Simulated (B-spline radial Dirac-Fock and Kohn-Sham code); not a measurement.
# Magnetic form factor of the 4f shell of Bk⁴¹⁺

System: Bk⁴¹⁺, configuration [Kr] 4d10 4f10.

Calculated with a radial atomic solver, using relativistic Hartree-Fock (Dirac-Fock) wave functions, averaged over the configuration. ⟨j_K⟩ is the integral of the 4f radial density with the spherical Bessel function j_K(4πsr), s = sin θ/λ.

Hund's rules give S = 2, L = 6, J = 8 for 4f10, so g = 1.250, and the dipole approximation is F = ⟨j0⟩ + C₂⟨j2⟩ with C₂ = (2 − g)/g = 0.600.

```
s (Å⁻¹)    ⟨j0⟩    ⟨j2⟩    ⟨j4⟩    ⟨j6⟩  F (dipole)
      0  1.0000  0.0000  0.0000  0.0000      1.0000
   0.05  0.9982  0.0007  0.0000  0.0000      0.9986
    0.1  0.9927  0.0029  0.0000  0.0000      0.9944
   0.15  0.9836  0.0066  0.0000  0.0000      0.9875
    0.2  0.9709  0.0116  0.0001  0.0000      0.9779
   0.25  0.9550  0.0178  0.0001  0.0000      0.9657
    0.3  0.9358  0.0253  0.0003  0.0000      0.9510
   0.35  0.9136  0.0339  0.0005  0.0000      0.9339
    0.4  0.8886  0.0435  0.0008  0.0000      0.9147
   0.45  0.8611  0.0539  0.0012  0.0000      0.8934
    0.5  0.8313  0.0649  0.0019  0.0000      0.8702
    0.6  0.7660  0.0885  0.0037  0.0001      0.8191
    0.7  0.6951  0.1130  0.0064  0.0002      0.7629
    0.8  0.6210  0.1371  0.0102  0.0005      0.7032
    0.9  0.5458  0.1598  0.0151  0.0009      0.6417
      1  0.4717  0.1802  0.0211  0.0015      0.5798
    1.1  0.4004  0.1975  0.0281  0.0025      0.5189
    1.2  0.3333  0.2112  0.0361  0.0038      0.4600
    1.4  0.2154  0.2272  0.0537  0.0077      0.3517
    1.6  0.1225  0.2284  0.0718  0.0133      0.2595
```

Radial moments of the shell: ⟨r²⟩ = 0.09998, ⟨r⁴⟩ = 0.01618, ⟨r⁶⟩ = 0.003878 in powers of bohr.
